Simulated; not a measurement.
Geometry (Å), basis def2-TZVP:
```xyz
17

C     -1.54587     0.98966     0.61315
C     -0.39660    -0.00417     0.44464
C     -0.90450    -1.27700    -0.22808
C      0.73300     0.64014    -0.36077
C      2.03718    -0.16829    -0.32779
O      3.05003     0.29160    -1.01549
H     -1.93846     1.28033    -0.35864
H     -1.20861     1.88517     1.12934
H     -2.35292     0.54517     1.19080
H     -0.01437    -0.26113     1.44018
H     -1.71539    -1.71408     0.34999
H     -1.27573    -1.05602    -1.22650
H     -0.11467    -2.02174    -0.31255
H      0.42380     0.77910    -1.39880
H      0.95933     1.63011     0.04355
H      2.32964    -0.40243     0.72914
H      1.80652    -1.19841    -0.70789
```

Output of a run of the program:

```
Functional definition: B3LYP
integrals: 0.19 GiB planned
1535 factors; their error is unknown
0.35 GiB of the device are held for the grids
1.48 GiB of device memory are held for the factors and their scratch space
mean field: 1.76 GiB planned
mean field evaluation 1: about -7397.9315 eV, gradient 5.7e1 eV
mean field evaluation 2: about -7387.3671 eV, gradient 7.2e1 eV
mean field evaluation 4: about -7412.8559 eV, gradient 4.0e0 eV
mean field evaluation 8: about -7412.9264 eV, gradient 2.0e-1 eV
mean field evaluation 16: about -7412.8932 eV, gradient 2.9e-2 eV
mean field evaluation 32: about -7412.8932 eV, gradient 8.4e-5 eV
mean field -7412.89318538 eV, -272.4187999234 hartree, gradient 1.4e-6 eV, S^2 0.754444; 2 other end points of the search recorded, 0 dependent functions left out
the calculation of the forces begins
reference -7412.89349719 eV, -272.4188113822 hartree; 25, 24 occupied and 227, 228 virtual orbitals, 1535 factors
relax step   1: F+E_penalty+E_count = -7413.49091303 eV  Δ(F+E_penalty+E_count) = +0.000e0 eV  max|allowed force component| = 1.448e0 eV/Å  Δτ_max = 0.0000 Å  (127 SCF iters, accepted)
these checks for a lower state are left out or cut short: starts, cluster_reference, orbital_swaps, neighbouring_geometries, increment
integrals: 0.19 GiB planned
1535 factors; their error is unknown
0.34 GiB of the device are held for the grids
1.48 GiB of device memory are held for the factors and their scratch space
mean field: 1.75 GiB planned
mean field -7412.94005928 eV, -272.4205225071 hartree, gradient 1.4e-5 eV, S^2 0.754218; 0 other end points of the search recorded, 0 dependent functions left out
the calculation of the forces begins
reference -7412.94037239 eV, -272.4205340137 hartree; 25, 24 occupied and 227, 228 virtual orbitals, 1535 factors
relax step   2: F+E_penalty+E_count = -7413.53347935 eV  Δ(F+E_penalty+E_count) = -4.257e-2 eV  max|allowed force component| = 9.306e-1 eV/Å  Δτ_max = 0.0465 Å  (55 SCF iters, accepted)
these checks for a lower state are left out or cut short: starts, cluster_reference, orbital_swaps, neighbouring_geometries, increment
integrals: 0.19 GiB planned
1535 factors; their error is unknown
0.35 GiB of the device are held for the grids
1.48 GiB of device memory are held for the factors and their scratch space
mean field: 1.75 GiB planned
mean field evaluation 64: about -7412.9748 eV, gradient 2.1e0 eV
mean field -7412.96241118 eV, -272.4213439245 hartree, gradient 4.7e-6 eV, S^2 0.753916; 0 other end points of the search recorded, 0 dependent functions left out
the calculation of the forces begins
reference -7412.96272469 eV, -272.4213554458 hartree; 25, 24 occupied and 227, 228 virtual orbitals, 1535 factors
relax step   3: F+E_penalty+E_count = -7413.55473176 eV  Δ(F+E_penalty+E_count) = -2.125e-2 eV  max|allowed force component| = 1.673e-1 eV/Å  Δτ_max = 0.0415 Å  (56 SCF iters, accepted)
these checks for a lower state are left out or cut short: starts, cluster_reference, orbital_swaps, neighbouring_geometries, increment
integrals: 0.19 GiB planned
1535 factors; their error is unknown
0.35 GiB of the device are held for the grids
1.48 GiB of device memory are held for the factors and their scratch space
mean field: 1.75 GiB planned
mean field -7412.96295430 eV, -272.4213638838 hartree, gradient 2.5e-6 eV, S^2 0.753864; 0 other end points of the search recorded, 0 dependent functions left out
the calculation of the forces begins
reference -7412.96326799 eV, -272.4213754116 hartree; 25, 24 occupied and 227, 228 virtual orbitals, 1535 factors
relax step   4: F+E_penalty+E_count = -7413.55587295 eV  Δ(F+E_penalty+E_count) = -1.141e-3 eV  max|allowed force component| = 1.565e-1 eV/Å  Δτ_max = 0.0544 Å  (56 SCF iters, accepted)
these checks for a lower state are left out or cut short: starts, cluster_reference, orbital_swaps, neighbouring_geometries, increment
integrals: 0.19 GiB planned
1535 factors; their error is unknown
0.35 GiB of the device are held for the grids
1.48 GiB of device memory are held for the factors and their scratch space
mean field: 1.75 GiB planned
mean field evaluation 96: about -7412.9637 eV, gradient 1.5e-3 eV
mean field -7412.96368847 eV, -272.4213908640 hartree, gradient 1.1e-5 eV, S^2 0.753798; 0 other end points of the search recorded, 0 dependent functions left out
the calculation of the forces begins
reference -7412.96400183 eV, -272.4214023799 hartree; 25, 24 occupied and 227, 228 virtual orbitals, 1535 factors
relax step   5: F+E_penalty+E_count = -7413.55677578 eV  Δ(F+E_penalty+E_count) = -9.028e-4 eV  max|allowed force component| = 6.927e-2 eV/Å  Δτ_max = 0.0310 Å  (55 SCF iters, accepted)
these checks for a lower state are left out or cut short: starts, cluster_reference, orbital_swaps, neighbouring_geometries, increment
integrals: 0.19 GiB planned
1535 factors; their error is unknown
0.35 GiB of the device are held for the grids
1.48 GiB of device memory are held for the factors and their scratch space
mean field: 1.75 GiB planned
mean field -7412.96480249 eV, -272.4214318036 hartree, gradient 4.9e-6 eV, S^2 0.753803; 0 other end points of the search recorded, 0 dependent functions left out
the calculation of the forces begins
reference -7412.96511581 eV, -272.4214433176 hartree; 25, 24 occupied and 227, 228 virtual orbitals, 1535 factors
relax step   6: F+E_penalty+E_count = -7413.55815258 eV  Δ(F+E_penalty+E_count) = -1.377e-3 eV  max|allowed force component| = 5.105e-2 eV/Å  Δτ_max = 0.0218 Å  (57 SCF iters, accepted)
these checks for a lower state are left out or cut short: starts, cluster_reference, orbital_swaps, neighbouring_geometries, increment
integrals: 0.19 GiB planned
1535 factors; their error is unknown
0.35 GiB of the device are held for the grids
1.48 GiB of device memory are held for the factors and their scratch space
mean field: 1.75 GiB planned
mean field evaluation 128: about -7412.9650 eV, gradient 1.9e-5 eV
mean field -7412.96497115 eV, -272.4214380015 hartree, gradient 3.9e-6 eV, S^2 0.753806; 0 other end points of the search recorded, 0 dependent functions left out
the calculation of the forces begins
reference -7412.96528447 eV, -272.4214495158 hartree; 25, 24 occupied and 227, 228 virtual orbitals, 1535 factors
relax step   7: F+E_penalty+E_count = -7413.55846024 eV  Δ(F+E_penalty+E_count) = -3.077e-4 eV  max|allowed force component| = 3.878e-2 eV/Å  Δτ_max = 0.0159 Å  (57 SCF iters, accepted)
these checks for a lower state are left out or cut short: starts, cluster_reference, orbital_swaps, neighbouring_geometries, increment
integrals: 0.19 GiB planned
1535 factors; their error is unknown
0.35 GiB of the device are held for the grids
1.48 GiB of device memory are held for the factors and their scratch space
mean field: 1.76 GiB planned
mean field -7412.96488647 eV, -272.4214348899 hartree, gradient 3.5e-6 eV, S^2 0.753810; 0 other end points of the search recorded, 0 dependent functions left out
the calculation of the forces begins
reference -7412.96519964 eV, -272.4214463983 hartree; 25, 24 occupied and 227, 228 virtual orbitals, 1535 factors
relax step   8: F+E_penalty+E_count = -7413.55872663 eV  Δ(F+E_penalty+E_count) = -2.664e-4 eV  max|allowed force component| = 2.028e-2 eV/Å  Δτ_max = 0.0357 Å  (57 SCF iters, accepted)
these checks for a lower state are left out or cut short: starts, cluster_reference, orbital_swaps, neighbouring_geometries, increment
integrals: 0.19 GiB planned
1535 factors; their error is unknown
0.35 GiB of the device are held for the grids
1.48 GiB of device memory are held for the factors and their scratch space
mean field: 1.76 GiB planned
mean field -7412.96483558 eV, -272.4214330197 hartree, gradient 4.0e-6 eV, S^2 0.753808; 0 other end points of the search recorded, 0 dependent functions left out
the calculation of the forces begins
reference -7412.96514866 eV, -272.4214445248 hartree; 25, 24 occupied and 227, 228 virtual orbitals, 1535 factors
relax step   9: F+E_penalty+E_count = -7413.55877376 eV  Δ(F+E_penalty+E_count) = -4.713e-5 eV  max|allowed force component| = 1.115e-2 eV/Å  Δτ_max = 0.0087 Å  (58 SCF iters, accepted)
these checks for a lower state are left out or cut short: starts, cluster_reference, orbital_swaps, neighbouring_geometries, increment
integrals: 0.19 GiB planned
1535 factors; their error is unknown
0.35 GiB of the device are held for the grids
1.48 GiB of device memory are held for the factors and their scratch space
mean field: 1.76 GiB planned
mean field evaluation 160: about -7412.9990 eV, gradient 5.0e-1 eV
mean field -7412.96479075 eV, -272.4214313719 hartree, gradient 2.1e-6 eV, S^2 0.753807; 0 other end points of the search recorded, 0 dependent functions left out
the calculation of the forces begins
reference -7412.96510379 eV, -272.4214428759 hartree; 25, 24 occupied and 227, 228 virtual orbitals, 1535 factors
relax step  10: F+E_penalty+E_count = -7413.55878991 eV  Δ(F+E_penalty+E_count) = -1.615e-5 eV  max|allowed force component| = 6.901e-3 eV/Å  Δτ_max = 0.0042 Å  (60 SCF iters, accepted)
these checks for a lower state are left out or cut short: starts, cluster_reference, orbital_swaps, neighbouring_geometries, increment
integrals: 0.19 GiB planned
1535 factors; their error is unknown
0.35 GiB of the device are held for the grids
1.48 GiB of device memory are held for the factors and their scratch space
mean field: 1.76 GiB planned
mean field -7412.96482344 eV, -272.4214325733 hartree, gradient 5.2e-6 eV, S^2 0.753807; 0 other end points of the search recorded, 0 dependent functions left out
the calculation of the forces begins
reference -7412.96513649 eV, -272.4214440776 hartree; 25, 24 occupied and 227, 228 virtual orbitals, 1535 factors
relax step  11: F+E_penalty+E_count = -7413.55879187 eV  Δ(F+E_penalty+E_count) = -1.957e-6 eV  max|allowed force component| = 3.215e-3 eV/Å  Δτ_max = 0.0007 Å  (60 SCF iters, accepted)
these checks for a lower state are left out or cut short: starts, cluster_reference, orbital_swaps, neighbouring_geometries, increment
integrals: 0.19 GiB planned
1535 factors; their error is unknown
0.35 GiB of the device are held for the grids
1.48 GiB of device memory are held for the factors and their scratch space
mean field: 1.76 GiB planned
mean field evaluation 192: about -7412.9648 eV, gradient 2.2e-5 eV
mean field -7412.96481486 eV, -272.4214322579 hartree, gradient 3.7e-6 eV, S^2 0.753807; 0 other end points of the search recorded, 0 dependent functions left out
the calculation of the forces begins
reference -7412.96512790 eV, -272.4214437620 hartree; 25, 24 occupied and 227, 228 virtual orbitals, 1535 factors
relax step  12: F+E_penalty+E_count = -7413.55879231 eV  Δ(F+E_penalty+E_count) = -4.392e-7 eV  max|allowed force component| = 5.305e-4 eV/Å  Δτ_max = 0.0002 Å  (58 SCF iters, accepted)
integrals: 0.19 GiB planned
1535 factors; their error is unknown
0.35 GiB of the device are held for the grids
1.48 GiB of device memory are held for the factors and their scratch space
mean field: 1.76 GiB planned
mean field evaluation 224: about -7412.9997 eV, gradient 8.4e-2 eV
mean field -7412.96481486 eV, -272.4214322579 hartree, gradient 4.4e-6 eV, S^2 0.753807; 3 other end points of the search recorded, 0 dependent functions left out
the calculation of the forces begins
reference -7412.96512790 eV, -272.4214437620 hartree; 25, 24 occupied and 227, 228 virtual orbitals, 1535 factors
Total energy: -7413.55910535 eV, -272.4432720307 hartree
Atom 0 at    -1.565040     1.002168     0.590454 Å, force    -0.000024    -0.000071     0.000153 eV/Å
Atom 1 at    -0.409518     0.009814     0.455295 Å, force    -0.000101     0.000128    -0.000301 eV/Å
Atom 2 at    -0.890391    -1.294087    -0.184431 Å, force     0.000123    -0.000157     0.000073 eV/Å
Atom 3 at     0.747950     0.643359    -0.324105 Å, force     0.000149    -0.000064     0.000191 eV/Å
Atom 4 at     2.019921    -0.204144    -0.346108 Å, force    -0.000435     0.000416     0.000318 eV/Å
Atom 5 at     3.076725     0.355014    -0.997380 Å, force     0.000505     0.000408    -0.000530 eV/Å
Atom 6 at    -1.962732     1.267889    -0.392720 Å, force     0.000001    -0.000042    -0.000022 eV/Å
Atom 7 at    -1.242142     1.923319     1.079354 Å, force     0.000037    -0.000000    -0.000032 eV/Å
Atom 8 at    -2.382587     0.577636     1.176417 Å, force    -0.000004     0.000019    -0.000012 eV/Å
Atom 9 at    -0.047156    -0.221677     1.464635 Å, force    -0.000049     0.000026     0.000014 eV/Å
Atom 10 at    -1.729597    -1.714488     0.372881 Å, force    -0.000005     0.000052     0.000017 eV/Å
Atom 11 at    -1.226509    -1.118422    -1.210182 Å, force     0.000034     0.000012     0.000015 eV/Å
Atom 12 at    -0.107590    -2.054117    -0.214838 Å, force    -0.000099     0.000036    -0.000028 eV/Å
Atom 13 at     0.439871     0.845222    -1.354360 Å, force     0.000036    -0.000038     0.000170 eV/Å
Atom 14 at     1.001438     1.608192     0.123520 Å, force     0.000096     0.000019    -0.000023 eV/Å
Atom 15 at     2.307873    -0.538603     0.666877 Å, force    -0.000433    -0.000321    -0.000228 eV/Å
Atom 16 at     1.841850    -1.149057    -0.901052 Å, force     0.000169    -0.000422     0.000225 eV/Å
Dipole moment:    -0.394301    -0.177636     0.207259 e Å
```

Question: Write an input that produces this run.

Answer: Several could match; the one computed here: 
Input:
```yaml
crystal:
  periodic: [false, false, false]
  atoms:
    - {symbol: C, position_ang: [-1.54587422, 0.98965793, 0.61314908]}
    - {symbol: C, position_ang: [-0.39660260, -0.00416881, 0.44464281]}
    - {symbol: C, position_ang: [-0.90449882, -1.27700068, -0.22808342]}
    - {symbol: C, position_ang: [0.73300083, 0.64014353, -0.36077097]}
    - {symbol: C, position_ang: [2.03718332, -0.16828912, -0.32778931]}
    - {symbol: O, position_ang: [3.05002850, 0.29160486, -1.01549276]}
    - {symbol: H, position_ang: [-1.93845921, 1.28032696, -0.35864490]}
    - {symbol: H, position_ang: [-1.20860810, 1.88516693, 1.12934268]}
    - {symbol: H, position_ang: [-2.35292136, 0.54517380, 1.19079823]}
    - {symbol: H, position_ang: [-0.01437436, -0.26113325, 1.44017733]}
    - {symbol: H, position_ang: [-1.71539223, -1.71408438, 0.34998944]}
    - {symbol: H, position_ang: [-1.27572942, -1.05601892, -1.22650491]}
    - {symbol: H, position_ang: [-0.11467004, -2.02173739, -0.31255477]}
    - {symbol: H, position_ang: [0.42379691, 0.77909888, -1.39880376]}
    - {symbol: H, position_ang: [0.95932614, 1.63011312, 0.04354814]}
    - {symbol: H, position_ang: [2.32963735, -0.40242830, 0.72914391]}
    - {symbol: H, position_ang: [1.80652269, -1.19840923, -0.70789130]}
basis:
  gaussian:
    orbitals: def2-TZVP
hamiltonian:
  xc: b3lyp
  dispersion: d3bj
magnetization: {spin_polarized: true, initial_magnetization: 1}
relax: {f_tol: 0.002, max_steps: 150}
```
